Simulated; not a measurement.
Reactions of CH$_{6}$BClSi (`B[SiH](C)Cl`).

Calculated with an electronic-structure code (gas phase, PBE0-D4/def2-TZVP geometries, no zero-point term in ΔE). CCSD(T)/CBS adds triple-zeta CCSD(T) − MP2 to the extrapolated MP2 energy (def2 sets, frozen cores). This one scheme is used for every species. DFT in def2-TZVPP. def2 core potentials past Kr. For As, Br, I, Te outer-core shells are correlated without core-valence functions, which leaves a few kJ/mol of doubt a bond. Scalar relativity is left out up to krypton. One conformer a species, not always the lowest. Close contacts that the SMILES don't draw, and that count in the energies: Br···B 2.32 Å in `BCBr`; Cl···B 2.25 Å in `B[SiH2][SiH](C)Cl`.

| reaction | CCSD(T)/CBS(def2) (kJ/mol) |
| --- | --- |
| `B[SiH](C)Cl` + `C#CC[TeH]` → `B[SiH](C)C#C` + `ClC[TeH]` | 115 |
| `B[SiH](C)Cl` + `BN` → `B[SiH](Cl)BN` + CH₄ | -2 |
| `B[SiH](C)Cl` + `C=CCN` → `BNCC=C` + `C[SiH2]Cl` | ? |
| `B[SiH](C)Cl` + `B[SiH2]CBr` → `BCBr` + `B[SiH2][SiH](C)Cl` | ? |
| `B[SiH](C)Cl` + `OC=S` → `C[SiH](Cl)OC=S` + BH₃ | ? |
| `B[SiH](C)Cl` + `C=C(O)[SiH3]` → `C=C([SiH3])OC` + `B[SiH2]Cl` | 79 |
| `B[SiH](C)Cl` + `CNB[SiH3]` → `B[SiH](C)[SiH3]` + `CNBCl` | -9 |
| `B[SiH](C)Cl` + `C[S][AlH][F]` → `B[SiH2]C` + `C[S][Al]([F])[Cl]` | -58 |
| `B[SiH](C)Cl` + HI → `C[SiH](Cl)I` + BH₃ | -113 |
| `B[SiH](C)Cl` + `N[AsH2]` → `B[AsH]N` + `C[SiH2]Cl` | -46 |

Q: Fill in the missing values. (Best estimate.)

A: Computed: `B[SiH](C)Cl` + `C=CCN` → `BNCC=C` + `C[SiH2]Cl`: -189.1 kJ/mol; `B[SiH](C)Cl` + `B[SiH2]CBr` → `BCBr` + `B[SiH2][SiH](C)Cl`: -54.0 kJ/mol; `B[SiH](C)Cl` + `OC=S` → `C[SiH](Cl)OC=S` + BH₃: -118.5 kJ/mol.

Largest T1 diagnostic: 0.018, for `OC=S`.

Wall times of runs on species here (2 to 13 atoms): PBE0-D4/def2-TZVPP single point (29 runs), 0.25 to 15 s each; PBE0-D4/def2-TZVP vibrational analysis (24 runs), 1.7 s to 5.3 min each. They ran on 2 to 4 threads of various AMD EPYC, Arm Neoverse and Intel Xeon processors (where recorded). Some hosts were shared with other jobs. The program was a development build.
